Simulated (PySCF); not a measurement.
An element was calculated at UHF (PySCF 2.14, spin-free X2C, a triple-zeta basis, no spin-orbit coupling), in the ground configurations that NIST lists.

```
first ionisation energy  : 10.790 eV
second ionisation energy : 18.857 eV
third ionisation energy  : 27.530 eV
```

**Question.** Which element is it?

**Answer.** Radon (Rn, Z = 86), in ANO-RCC-VTZP. NIST lists 10.748, 18.99 ± 0.06, 29.4 ± 1 eV for these ionisation energies.
